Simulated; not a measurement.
A set of 12 reactions (substitution), with CCSD(T)/CBS values in kJ/mol:

```csv
reaction,ΔE
`BSCN` + H₂S → `BSCS` + NH₃,-25.3
`N[CH]([SiH3])[SbH2]` + H₂S → `[SiH3][CH](S)[SbH2]` + NH₃,-45.5
`C=C(O)Cl` + H–F → `C=C(O)F` + HCl,1.2
`CC(=N)CBr` + H–F → `FCBr` + `CC=N`,80.2
`B/C=C(/B)CF` + `[OH][AlH][OH]` → `[OH][AlH][O]CF` + `B/C=C/B`,42.8
`CC[SiH](F)[AlH2]` + H–F → `FC[SiH](F)[AlH2]` + CH₄,65.3
`C[CH2][Al]([OH])[F]` + `COCS` → `COCSC` + `[CH3][Al]([OH])[F]`,-17.3
`C[SiH2]C(O)O` + `[OH][GeH3]` → `OC(O)[O][GeH3]` + `C[SiH3]`,-6.8
`BC#CF` + NH₃ → `BC#CN` + H–F,-107.6
`CC(C)(C)C(C)(C)C` + `CCN` → `CCNC(C)(C)C` + `CC(C)C`,15.2
`C/C=N/O` + `CN[Si](N)(F)F` → `CN[Si](F)(F)NC` + `C=NO`,60.4
`CCBO[SiH3]` + `C=CCS` → `C=CCSCC` + `BO[SiH3]`,33.6
```

Isolated molecules relaxed with PBE0-D4/def2-TZVP; ΔE leaves out vibrations. CCSD(T)/CBS is the MP2 limit (def2-TZVPP, def2-QZVPP) plus CCSD(T) − MP2 in def2-TZVPP, frozen cores. This one scheme is used for every species. Double bonds are as drawn, so ΔE can hold a change between cis and trans. Functionals use def2-TZVPP. B3LYP here is the variant with VWN-RPA as its local correlation; programs differ in this. Elements past krypton have def2 core potentials. For Br, Ge, Sb outer-core shells are correlated without core-valence functions, which leaves a few kJ/mol of doubt a bond. Scalar relativity is left out up to krypton. Each species was taken in one conformer, which may not be the lowest. Close contacts that the SMILES don't draw, and that count in the energies: F···B 1.81 Å in `B/C=C(/B)CF`.

Problem. Give the mean, mean absolute and largest difference (level minus CCSD(T)/CBS, kJ/mol) for: PBE-D4, PBE0-D4, ωB97M-V, B2PLYP, r2SCAN, PBE0, B3LYP, HF/def2-TZVPP, MP2/def2-TZVPP, SCS-MP2/def2-TZVPP, MP2/def2-QZVPP, HF/CBS(def2), MP2/CBS(def2), CCSD/CBS(def2). (Best estimate.)

Solution. The calculation gave: 
| level | mean | mean absolute | largest |
| --- | --- | --- | --- |
| PBE-D4 | -3.3 | 6.6 | -17.1 |
| PBE0-D4 | -2.8 | 5.1 | -10.9 |
| ωB97M-V | -2.7 | 5.3 | -14.1 |
| B2PLYP | -4.4 | 6.9 | -17.6 |
| r2SCAN | -4.4 | 8.1 | -20.0 |
| PBE0 | -3.6 | 7.5 | -17.9 |
| B3LYP | -7.2 | 12.1 | -30.7 |
| HF/def2-TZVPP | -11.0 | 19.1 | -42.6 |
| MP2/def2-TZVPP | 1.6 | 3.8 | 8.2 |
| SCS-MP2/def2-TZVPP | -1.0 | 2.9 | -6.8 |
| MP2/def2-QZVPP | 2.0 | 5.5 | 10.8 |
| HF/CBS(def2) | -10.9 | 19.0 | -42.5 |
| MP2/CBS(def2) | 2.2 | 7.0 | 13.0 |
| CCSD/CBS(def2) | -0.7 | 2.4 | -5.4 |

The largest T1 diagnostic in the set is 0.015, for `BC#CN` (customary mark 0.02).

CCSD(T)/CBS is a level of theory with its own doubt, and the functionals carry their triple-zeta basis error, so these figures describe this set and don't rank the functionals.

Wall-clock times of runs on species here (2 to 26 atoms): PBE-D4/def2-TZVPP single point (42 runs), 0.2 to 3.6 s each on 2 to 6 threads, plus one NVIDIA H100 GPU for 4 of the runs; wB97M-V/def2-TZVPP single point (42 runs), 0.55 to 18 s each on 2 to 6 threads, plus one NVIDIA H100 GPU for 4 of the runs; MP2/def2-QZVPP single point (32 runs), 4.2 to 43 s each on 2 to 6 threads, plus one NVIDIA H100 GPU for 4 of the runs; PBE0-D4/def2-TZVP vibrational analysis (31 runs), 1.2 s to 4 min each on 2 to 4 threads, plus one NVIDIA H100 GPU for one of the runs. They ran on various AMD EPYC, Arm Neoverse and Intel Xeon processors (where recorded). Some hosts and some GPUs were shared with other jobs. The program was a development build.
